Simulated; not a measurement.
A set of 12 reactions (redistribution), with CCSD(T)/CBS values in kJ/mol:

```tsv
reaction	ΔE
`C[O][AlH][S][SiH3]` + `OBS` → `C[O][AlH][SH]` + `OBS[SiH3]`	10.0
`F/C=N/[SiH3]` + `FC(F)=NP` → `F/C=N/[SiH2]F` + `F/C=N/P`	-199.7
`CB1O[SiH]1[GeH3]` + `[NH2][Ga]([NH2])[F]` → `CB1O[SiH]1N` + `[NH2][Ga]([F])[GeH3]`	-60.0
`OB(F)[SiH2]S` + `O[SiH2][O][AlH2]` → `[AlH2][O][SiH2]S` + `O[SiH2]B(O)F`	18.4
`B[SiH](C)[SiH3]` + `CNB(F)S` → `CNB(F)[SiH3]` + `B[SiH](C)S`	22.4
`F[CH]([SiH3])[Al]([F])[Cl]` + `C[SiH2][GeH3]` → `C[SiH2][Al]([F])[Cl]` + `F[CH]([SiH3])[GeH3]`	18.7
`[NH2][Al]([NH2])[Br]` + `[Cl][SnH3]` → `[NH2][Al]([Cl])[Br]` + `[NH2][SnH3]`	27.1
`NB[SiH2]O` + `[SiH3]C([SiH3])S` → `NB[SiH2][SiH3]` + `OC([SiH3])S`	177.5
`[SiH3][SeH]` + `CO[Si](C)(N)O` → `CO[Si](N)(O)[SiH3]` + `C[SeH]`	124.1
`[Li][S]C` + `[CH3][Al-]1([Cl])[O]C=CC=[O+]1` → `[Li-]1[O]C=CC=[O+]1` + `C[S][Al]([CH3])[Cl]`	-3.4
`[SiH3][SeH]` + `[CH3][SnH2][CH2]Cl` → `ClC[SiH2][SeH]` + `[CH3][SnH3]`	-15.2
`N[AsH]S` + `[CH3][AlH][O]C[SiH3]` → `N[AsH][SiH3]` + `[CH3][AlH][O]CS`	10.6
```

Calculated with an electronic-structure code (gas phase, PBE0-D4/def2-TZVP geometries, no zero-point term in ΔE). CCSD(T)/CBS is the MP2 limit (def2-TZVPP, def2-QZVPP) plus CCSD(T) − MP2 in def2-TZVPP, frozen cores. Double bonds are as drawn, so ΔE can hold a change between cis and trans. Functionals use def2-TZVPP. B3LYP here is the variant with VWN-RPA as its local correlation; programs differ in this. Elements past krypton have def2 core potentials. For As, Br, Ga, Ge, Li, Se, Sn outer-core shells are correlated without core-valence functions, which leaves a few kJ/mol of doubt a bond. Scalar relativity is left out up to krypton. One conformer a species, not always the lowest. Close contacts that the SMILES don't draw, and that count in the energies: S···Al 2.56 Å in `[CH3][AlH][O]CS`.

Task: Give the mean, mean absolute and largest difference (level minus CCSD(T)/CBS, kJ/mol) for: r2SCAN-D4, PBE0-D4, B3LYP-D4, B2PLYP, PBE, r2SCAN, PBE0, B3LYP, SCS-MP2/def2-TZVPP, HF/def2-QZVPP, MP2/def2-QZVPP, SCS-MP2/def2-QZVPP, HF/CBS(def2), CCSD/CBS(def2). (Best estimate.)

Result: the program gave:
```tsv
level	mean	mean absolute	largest
r2SCAN-D4	-0.2	6.4	20.0
PBE0-D4	-2.1	7.8	23.6
B3LYP-D4	-0.8	6.2	13.6
B2PLYP	-0.5	4.3	-10.6
PBE	-5.1	11.3	-34.8
r2SCAN	-0.4	6.6	19.9
PBE0	-2.5	8.2	23.4
B3LYP	-1.4	7.8	-16.2
SCS-MP2/def2-TZVPP	0.7	2.4	10.3
HF/def2-QZVPP	4.3	7.6	22.1
MP2/def2-QZVPP	1.4	3.1	15.4
SCS-MP2/def2-QZVPP	1.1	2.8	12.7
HF/CBS(def2)	4.4	7.6	22.3
CCSD/CBS(def2)	0.8	1.7	4.4
```

The largest T1 diagnostic in the set is 0.018, for `[Li-]1[O]C=CC=[O+]1` (customary mark 0.02).

CCSD(T)/CBS is a level of theory with its own doubt, and the functionals carry their triple-zeta basis error, so these figures describe this set and don't rank the functionals.

Wall-clock times of runs on species here (5 to 15 atoms): PBE0-D4/def2-TZVPP single point (47 runs), 0.85 to 8.5 s each on 2 to 4 threads, plus one NVIDIA H100 GPU for 3 of the runs; r2SCAN-D4/def2-TZVPP single point (47 runs), 1.4 to 13 s each on 2 to 4 threads, plus one NVIDIA H100 GPU for 3 of the runs; CCSD(T)/def2-TZVPP single point (47 runs), 5 s to 17 min each on 2 to 4 threads, plus one NVIDIA H100 GPU for 4 of the runs; CCSD(T)/def2-QZVPP single point (2 runs), 19 s to 5.2 min each on 2 threads, plus one NVIDIA H100 GPU for one of the runs. They ran on various AMD EPYC, Arm Neoverse and Intel Xeon processors (where recorded). Some hosts and some GPUs were shared, and the program was a development build.
